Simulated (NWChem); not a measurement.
```json
[
 {"": "A", "SMILES": "C[SiH](C)F", "formula": "C2H7FSi", "geometry optimised at": "PBE0/def2-SVP"},
 {"": "B", "SMILES": "C[O][Ge][OH]", "formula": "CH4GeO2, singlet", "geometry optimised at": "PBE0/def2-SVP"},
 {"": "C", "SMILES": "C#CCB(F)F", "formula": "C3H3BF2", "geometry optimised at": "PBE0/def2-SVP"},
 {"": "D", "SMILES": "S(C)[SiH2]O", "formula": "CH6OSSi", "geometry optimised at": "PBE0/def2-SVP"}
]
```

Problem. Rank by dipole moment, lowest first, as NWChem gives it at TPSS/pcseg-2. Flexible species stand in one conformer each, which need not be the lowest.

Solution. C (1.16 D), B (1.56 D), A (1.90 D), D (2.16 D)
